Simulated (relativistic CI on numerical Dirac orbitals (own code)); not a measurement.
# Calculated levels, Md XLIII

These numbers are calculated, not measured: Dirac-Coulomb-Breit CI, separate exchange-only KLI orbitals for each configuration, model QED, unscaled Slater integrals (own radial code, finite nucleus).

Configurations in the expansion (outside the closed core [Ar] 3d10): 4s²4p⁶4d¹⁰4f¹³, 4s²4p⁶4d⁹4f¹⁴, 4s²4p⁶4d¹⁰4f¹²5s, 4s²4p⁶4d¹⁰4f¹¹5s², 4s²4p⁶4d¹⁰4f¹²5p, 4s²4p⁵4d¹⁰4f¹⁴, 4s²4p⁶4d¹⁰4f¹¹5s5p, 4s²4p⁶4d¹⁰4f¹²5d, 4s²4p⁶4d¹⁰4f¹¹5p², 4s²4p⁶4d⁹4f¹³5s, 4s²4p⁶4d⁹4f¹²5s², 4s4p⁶4d¹⁰4f¹⁴, 4s²4p⁶4d¹⁰4f¹²5f, 4s²4p⁶4d⁸4f¹⁴5s, 4s²4p⁶4d⁹4f¹³5p, 4s²4p⁶4d¹⁰4f¹²6s. Levels of other configurations are missing.

```
No.     Configuration  Term     J   E (Ry)    %  Next component (%)  Lifetime (s)         jj configuration (%)
 41  4s²4p⁶4d¹⁰4f¹²5p   ²D°   5/2  30.1201   27              26 ⁴G°      1.59e-11   4f5/2^5 4f7/2^7 5p1/2 (95)
 42  4s²4p⁶4d¹⁰4f¹²5p   ²K°  13/2  30.1769   69              28 ²I°      1.63e-11   4f5/2^5 4f7/2^7 5p1/2 (98)
 43  4s²4p⁶4d¹⁰4f¹²5p   ²H°  11/2  30.2160   61              34 ²I°      1.62e-11   4f5/2^5 4f7/2^7 5p1/2 (98)
 44  4s²4p⁶4d¹⁰4f¹²5p   ⁴P°   1/2  30.3200   52              28 ⁴D°      1.65e-11  4f5/2^5 4f7/2^7 5p1/2 (100)
 45  4s²4p⁶4d¹⁰4f¹²5p   ⁴D°   3/2  30.4549   47              30 ²P°      1.57e-11  4f5/2^5 4f7/2^7 5p1/2 (100)
 46  4s²4p⁶4d¹⁰4f¹²5p   ⁴I°   9/2  30.9854   50              36 ²H°      1.63e-11   4f5/2^4 4f7/2^8 5p1/2 (99)
 47  4s²4p⁶4d¹⁰4f¹²5p   ²G°   7/2  31.1450   42              27 ⁴H°      1.55e-11   4f5/2^4 4f7/2^8 5p1/2 (99)
 48  4s²4p⁶4d¹⁰4f¹²5p   ²F°   5/2  31.4774   44              27 ⁴G°      1.61e-11   4f5/2^4 4f7/2^8 5p1/2 (96)
 49  4s²4p⁶4d¹⁰4f¹²5p   ²D°   3/2  31.5642   40              24 ²P°      1.56e-11   4f5/2^4 4f7/2^8 5p1/2 (97)
 50     4s²4p⁶4d⁹4f¹⁴    ²D   5/2  31.7478  100                          2.56e-13                4d5/2^5 (100)
 51  4s²4p⁶4d¹⁰4f¹²5p   ²P°   1/2  32.6183   70              21 ⁴D°      1.55e-11   4f5/2^4 4f7/2^8 5p1/2 (96)
 52     4s²4p⁶4d⁹4f¹⁴    ²D   3/2  37.2067  100                          1.83e-13        4d3/2^3 4d5/2^6 (100)
 53  4s²4p⁶4d¹⁰4f¹²5p   ⁴I°  15/2  38.5084   94               6 ²K°      8.76e-13           4f7/2^6 5p3/2 (98)
 54  4s²4p⁶4d¹⁰4f¹²5p   ²G°   9/2  38.5837   62              25 ⁴G°      9.48e-13           4f7/2^6 5p3/2 (98)
 55  4s²4p⁶4d¹⁰4f¹²5p   ⁴G°  11/2  38.6066   46              44 ²H°      9.05e-13           4f7/2^6 5p3/2 (98)
 56  4s²4p⁶4d¹⁰4f¹²5p   ²G°   9/2  38.7514   45              40 ⁴F°      8.92e-13          4f7/2^6 5p3/2 (100)
 57  4s²4p⁶4d¹⁰4f¹²5p   ⁴H°  13/2  38.7655   66              30 ²I°      8.57e-13           4f7/2^6 5p3/2 (98)
 58  4s²4p⁶4d¹⁰4f¹²5p   ²F°   7/2  38.7761   48              24 ⁴D°      9.18e-13           4f7/2^6 5p3/2 (99)
 59  4s²4p⁶4d¹⁰4f¹²5p   ²F°   5/2  38.8121   41              40 ²D°      9.16e-13           4f7/2^6 5p3/2 (99)
 60  4s²4p⁶4d¹⁰4f¹²5p   ⁴G°  11/2  38.8940   47              43 ²H°      8.49e-13           4f7/2^6 5p3/2 (98)
 61  4s²4p⁶4d¹⁰4f¹²5p   ²D°   5/2  39.1826   50              19 ²F°      9.07e-13           4f7/2^6 5p3/2 (98)
 62  4s²4p⁶4d¹⁰4f¹²5p   ²P°   3/2  39.2777   44              25 ²D°      9.14e-13           4f7/2^6 5p3/2 (96)
 63  4s²4p⁶4d¹⁰4f¹²5p   ²F°   7/2  39.4095   51              26 ⁴D°      8.43e-13           4f7/2^6 5p3/2 (97)
 64  4s²4p⁶4d¹⁰4f¹²5p   ²P°   1/2  39.4589   59              25 ⁴D°      8.65e-13           4f7/2^6 5p3/2 (96)
 65  4s²4p⁶4d¹⁰4f¹²5p   ⁴G°   7/2  39.9510   58              28 ²G°      9.46e-13   4f5/2^5 4f7/2^7 5p3/2 (99)
 66  4s²4p⁶4d¹⁰4f¹²5p   ⁴I°  13/2  40.0247   69              28 ²I°      8.75e-13  4f5/2^5 4f7/2^7 5p3/2 (100)
 67  4s²4p⁶4d¹⁰4f¹²5p   ⁴G°   9/2  40.0721   41              25 ⁴H°      9.05e-13   4f5/2^5 4f7/2^7 5p3/2 (99)
 68  4s²4p⁶4d¹⁰4f¹²5p   ²P°   3/2  40.1974   37              20 ²D°      8.53e-13           4f7/2^6 5p3/2 (95)
 69  4s²4p⁶4d¹⁰4f¹²5p   ⁴H°  11/2  40.2124   44              24 ²H°      8.61e-13   4f5/2^5 4f7/2^7 5p3/2 (99)
 70  4s²4p⁶4d¹⁰4f¹²5p   ⁴G°   5/2  40.2344   28              24 ²F°      9.20e-13   4f5/2^5 4f7/2^7 5p3/2 (97)
```

Energies count from the lowest computed level; ° marks odd parity; lifetimes are radiative, by E1, M1, E2, M2 decay to levels of this space only. Filled j subshells are mostly left out of the jj labels.

The mean weight of the leading LS term, summed over parents, in these 30 levels is 54 %, and that of the leading jj configuration (from the same eigenvectors) 98 %, so jj coupling describes them better and the LS labels are nominal.

At this charge energies of transitions that change n are usually good to better than 1 %, and those within a shell (Δn = 0) to a few per cent.

LS names give the leading component of a level, which can be under half, so a name can repeat, a term be missing and a line seem to break the LS rules.

The calculation behind this took 1.2 s of wall time on one thread (processor not recorded).
